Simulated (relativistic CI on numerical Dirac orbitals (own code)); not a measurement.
**Calculated levels, Rf36+**

Calculated at this level of theory: Dirac-Coulomb-Breit CI, separate exchange-only KLI orbitals for each configuration, QED by a radiative potential, unscaled Slater integrals (own radial code, finite nucleus).

CI space (outside the closed core [Kr] 4d10): 4f¹⁴5s²5p⁶, 4f¹⁴5s²5p⁵5d, 4f¹⁴5s²5p⁵5f, 4f¹⁴5s5p⁶5d, 4f¹⁴5s²5p⁵5g, 4f¹⁴5s5p⁶5f, 4f¹⁴5s²5p⁵6s, 4f¹⁴5s5p⁶5g, 4f¹⁴5s²5p⁵6p, 4f¹⁴5s²5p⁵6d, 4f¹⁴5s5p⁶6s, 4f¹³5s²5p⁶5d, 4f¹⁴5s5p⁶6p, 4f¹⁴5s²5p⁵6f, 4f¹⁴5p⁶5d5f, 4f¹⁴5s²5p⁵7s, 4f¹⁴5p⁶5d², 4f¹⁴5p⁵5d³, 4f¹⁴5p⁵5d²5f, 4f¹⁴5p⁵5d²5g, 4f¹⁴5p⁵5d²6s, 4f¹⁴5p⁶5f², 4f¹⁴5p⁵5d5f², 4f¹⁴5p⁵5f³, 4f¹⁴5p⁵5f²5g, 4f¹⁴5p⁵5f²6s, 4f¹⁴5p⁶5g², 4f¹⁴5p⁵5d5g², 4f¹⁴5p⁵5f5g², 4f¹⁴5p⁵5g³, 4f¹⁴5p⁵5g²6s. Double excitations out of closed p, d and f shells are left out; levels of such configurations are missing from the list, as are those of other unlisted configurations, and high levels can miss mixing partners. These lack a partner that the ground configuration has and come out too high: 4f¹⁴5s²5p⁵6p, 4f¹⁴5s²5p⁵6d, 4f¹³5s²5p⁶5d, 4f¹⁴5s²5p⁵6f, 4f¹⁴5s²5p⁵7s.

| No. | Configuration | Term | J | E (10³ cm⁻¹) | % | Landé g |
| --- | --- | --- | --- | --- | --- | --- |
| 1 | 4f¹⁴5s²5p⁶ | ¹S | 0 | 0.0 | 100 |  |
| 2 | 4f¹⁴5s²5p⁵5d | ³P° | 0 | 1087.7 | 100 |  |
| 3 | 4f¹⁴5s²5p⁵5d | ³P° | 1 | 1121.8 | 69 | 1.189 |
| 4 | 4f¹⁴5s²5p⁵5d | ³F° | 3 | 1136.4 | 56 | 1.068 |
| 5 | 4f¹⁴5s²5p⁵5d | ³D° | 2 | 1144.8 | 54 | 1.074 |
| 6 | 4f¹⁴5s²5p⁵5d | ³F° | 4 | 1326.2 | 100 | 1.247 |
| 7 | 4f¹⁴5s²5p⁵5d | ¹D° | 2 | 1342.6 | 47 | 1.202 |
| 8 | 4f¹⁴5s²5p⁵5d | ³D° | 3 | 1376.1 | 69 | 1.230 |
| 9 | 4f¹⁴5s²5p⁵5d | ¹P° | 1 | 1493.1 | 54 | 0.958 |
| 10 | 4f¹⁴5s²5p⁵5d | ³F° | 2 | 2371.4 | 73 | 0.765 |
| 11 | 4f¹⁴5s²5p⁵5d | ¹P° | 1 | 2486.8 | 45 | 0.844 |
| 12 | 4f¹⁴5s²5p⁵5d | ³P° | 2 | 2591.1 | 45 | 1.278 |
| 13 | 4f¹⁴5s²5p⁵5d | ³F° | 3 | 2604.9 | 43 | 1.108 |
| 14 | 4f¹⁴5s²5p⁵5f | ³D | 1 | 2757.5 | 96 | 0.497 |
| 15 | 4f¹⁴5s²5p⁵5f | ³D | 2 | 2793.0 | 68 | 1.018 |
| 16 | 4f¹⁴5s²5p⁵5f | ³G | 4 | 2808.8 | 56 | 1.037 |
| 17 | 4f¹⁴5s²5p⁵5f | ³F | 3 | 2825.1 | 56 | 1.023 |
| 18 | 4f¹⁴5s²5p⁵5f | ³G | 5 | 2846.9 | 100 | 1.197 |
| 19 | 4f¹⁴5s²5p⁵5f | ¹F | 3 | 2861.8 | 51 | 1.116 |
| 20 | 4f¹⁴5s²5p⁵5f | ³F | 4 | 2889.4 | 69 | 1.172 |
| 21 | 4f¹⁴5s²5p⁵5f | ¹D | 2 | 2913.0 | 63 | 0.926 |
| 22 | 4f¹⁴5s5p⁶5d | ³D | 1 | 3229.5 | 96 | 0.496 |
| 23 | 4f¹⁴5s5p⁶5d | ³D | 2 | 3241.4 | 68 | 1.110 |
| 24 | 4f¹⁴5s²5p⁵6s | ³P° | 2 | 3265.6 | 100 | 1.497 |
| 25 | 4f¹⁴5s²5p⁵6s | ¹P° | 1 | 3280.7 | 66 | 1.166 |
| 26 | 4f¹⁴5s5p⁶5d | ³D | 3 | 3424.5 | 98 | 1.323 |
| 27 | 4f¹⁴5s5p⁶5d | ¹D | 2 | 3470.5 | 71 | 1.045 |
| 28 | 4f¹⁴5s²5p⁵6p | ³P | 1 | 3639.6 | 49 | 1.522 |
| 29 | 4f¹⁴5s²5p⁵6p | ³D | 2 | 3646.8 | 50 | 1.161 |
| 30 | 4f¹⁴5s²5p⁵5f | ³G | 3 | 4056.2 | 72 | 0.823 |
| 31 | 4f¹⁴5s²5p⁵5f | ³F | 2 | 4099.0 | 44 | 0.886 |
| 32 | 4f¹⁴5s²5p⁵5f | ³D | 3 | 4120.9 | 52 | 1.199 |
| 33 | 4f¹⁴5s²5p⁵5f | ³G | 4 | 4121.8 | 40 | 1.082 |
| 34 | 4f¹⁴5s²5p⁵6p | ¹P | 1 | 4189.2 | 55 | 1.317 |
| 35 | 4f¹⁴5s²5p⁵6p | ³D | 3 | 4190.6 | 100 | 1.331 |
| 36 | 4f¹⁴5s²5p⁵5g | ³F° | 2 | 4200.5 | 99 | 0.665 |
| 37 | 4f¹⁴5s²5p⁵6p | ³P | 2 | 4211.0 | 67 | 1.332 |
| 38 | 4f¹⁴5s²5p⁵5g | ³F° | 3 | 4220.2 | 76 | 1.023 |
| 39 | 4f¹⁴5s²5p⁵5g | ³H° | 6 | 4226.9 | 100 | 1.164 |
| 40 | 4f¹⁴5s²5p⁵5g | ³H° | 5 | 4232.0 | 56 | 1.022 |
| 41 | 4f¹⁴5s²5p⁵5g | ³F° | 4 | 4245.3 | 43 | 1.126 |
| 42 | 4f¹⁴5s²5p⁵6p | ¹S | 0 | 4250.1 | 63 |  |
| 43 | 4f¹⁴5s²5p⁵5g | ¹G° | 4 | 4256.5 | 47 | 0.956 |
| 44 | 4f¹⁴5s²5p⁵5g | ³G° | 5 | 4266.6 | 69 | 1.138 |
| 45 | 4f¹⁴5s²5p⁵5g | ¹F° | 3 | 4271.4 | 58 | 0.894 |

Energies count from the lowest computed level; ° marks odd parity.

The mean weight of the leading LS term, summed over parents, in these 45 levels is 68 %, and that of the leading jj configuration (from the same eigenvectors) 95 %, so jj coupling describes them better and the LS labels are nominal.

At this charge energies of transitions that change n are usually good to better than 1 %, and those within a shell (Δn = 0) to a few per cent.

LS names give the leading component of a level, which can be under half, so a name can repeat, a term be missing and a line seem to break the LS rules.

Timing: the run behind this needed 9.6 s on one thread of AMD EPYC 7R43 (Zen 3). The host was shared with other jobs.
